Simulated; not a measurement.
Al₁₁N₁₁H₂₈, a nanocrystal cut from wurtzite AlN (hydrogen-capped) was relaxed with PBE-D4 (def2-SVP) in these states: charge +1 doublet, neutral singlet. The geometries follow in no particular order.

Single mean-field runs in def2-SVP are fitted with def2-universal-jkfit.

A:

Cartesian coordinates in Å:
```
Al -1.963 2.324 -1.702
N -3.526 1.160 -1.377
Al 0.979 2.502 -1.318
N 1.865 2.761 0.413
N -0.466 1.312 -1.017
Al -0.702 0.966 0.858
Al -3.158 -0.593 -0.591
N -2.216 -0.236 1.054
Al 2.406 1.148 1.390
N 0.863 0.051 1.519
Al 0.735 -0.305 3.413
Al -1.802 -1.900 1.939
N -0.910 -1.391 3.601
N 2.337 1.516 -2.344
Al -0.268 -0.292 -2.028
N -1.791 -1.434 -1.665
Al 2.916 -0.227 -1.654
N 3.620 0.277 0.107
N 1.293 -1.160 -1.283
Al 1.137 -1.614 0.600
Al -1.225 -3.136 -0.939
N -0.469 -2.670 0.781
H -2.210 3.720 -0.916
H -1.832 2.441 -3.328
H -4.205 1.661 -0.780
H -4.040 1.036 -2.266
H 0.626 3.886 -2.021
H 1.181 3.255 1.017
H 2.646 3.435 0.338
H -0.968 2.338 1.661
H -4.505 -1.427 -0.450
H -2.894 0.249 1.670
H 3.154 1.494 2.751
H 0.504 1.039 4.296
H 1.972 -1.250 3.883
H -3.056 -2.839 2.232
H -1.584 -0.885 4.200
H -0.688 -2.235 4.156
H 3.148 2.125 -2.548
H 1.927 1.353 -3.283
H -0.093 -0.045 -3.612
H -2.216 -1.674 -2.579
H 3.989 -0.944 -2.577
H 4.496 0.819 0.018
H 3.932 -0.601 0.564
H 1.387 -2.075 -1.769
H 2.456 -2.396 1.074
H -2.512 -4.137 -0.787
H -0.090 -3.825 -1.892
H -0.182 -3.578 1.192
```

B:

Cartesian coordinates in Å:
```
Al -1.9355 1.6983 2.4025
N -1.1755 3.3915 1.6762
Al -1.7511 -1.2629 2.0626
N -2.4162 -2.2548 0.5034
N -0.9763 0.3156 1.4034
Al -1.2899 0.4910 -0.4864
Al 0.2690 3.2094 0.3755
N -0.4740 2.1628 -1.0623
Al -1.1283 -2.6001 -0.9386
N -0.3924 -0.9381 -1.4100
Al -0.7453 -0.8575 -3.3333
Al 0.8543 1.9533 -2.4430
N -0.0270 0.9280 -3.8514
N -0.2733 -2.4030 2.7052
Al 0.8836 0.4001 1.8271
N 1.5885 2.0436 1.1220
Al 1.2137 -2.7449 1.4749
N 0.2919 -3.6168 -0.0190
N 1.7042 -1.0447 0.8192
Al 1.4927 -0.9076 -1.1077
Al 3.0794 1.7116 -0.1233
N 2.1581 0.8213 -1.6207
H -3.4966 1.7109 2.0047
H -1.4658 1.6698 3.9457
H -1.9393 3.9466 1.2589
H -0.8554 3.9687 2.4699
H -2.8749 -1.1848 3.1963
H -3.1387 -1.6402 0.0796
H -2.9375 -3.1036 0.7734
H -2.8715 0.4853 -0.8119
H 0.7741 4.6691 -0.0406
H -1.2370 2.7293 -1.4732
H -1.7840 -3.5280 -2.0628
H -2.3293 -0.7942 -3.6209
H 0.2020 -1.9157 -4.0985
H 1.4024 3.3202 -3.0677
H -0.7938 1.4914 -4.2517
H 0.6232 0.7976 -4.6424
H -0.6358 -3.2684 3.1356
H 0.1314 -1.8777 3.5040
H 1.2109 0.1739 3.3925
H 2.0450 2.5428 1.9059
H 2.3206 -3.6919 2.1265
H -0.0305 -4.5684 0.2182
H 1.0138 -3.7726 -0.7487
H 2.7253 -0.9155 0.9736
H 2.2868 -2.1362 -1.7923
H 3.7141 3.1048 -0.6123
H 4.0707 0.6242 0.5672
H 2.9194 0.6662 -2.3050
```

Problem. Judge from the bond lengths which geometry belongs to which state (an estimate).

Solution. A is the charge +1 doublet (N16–Al21 1.935 Å, Al21–N22 1.936 Å, Al21–H48 1.637 Å); B is the neutral singlet (N16–Al21 1.971 Å, Al21–N22 1.971 Å, Al21–H48 1.607 Å).

At PBE-D4/def2-SVP the gap within one spin of the relaxed charge 1 doublet nearly closes, so an electron or hole may be smeared out by delocalisation error.

Of two timed runs behind this (PBE-D4/def2-SVP relaxation; inputs of 50 atoms), the shorter took 53 s of wall time and the longer 70 s, on one NVIDIA H100 GPU, with 2 threads of AMD EPYC 7R13. Launch command: `dft run in.yaml --threads 2 --pin off --events-out ev --progress --plain --max-ram 32768MiB --backend cuda --devices 0, --max-vram 18GiB`. The hosts and some GPUs were shared, so the times are rough. The program was a development build.
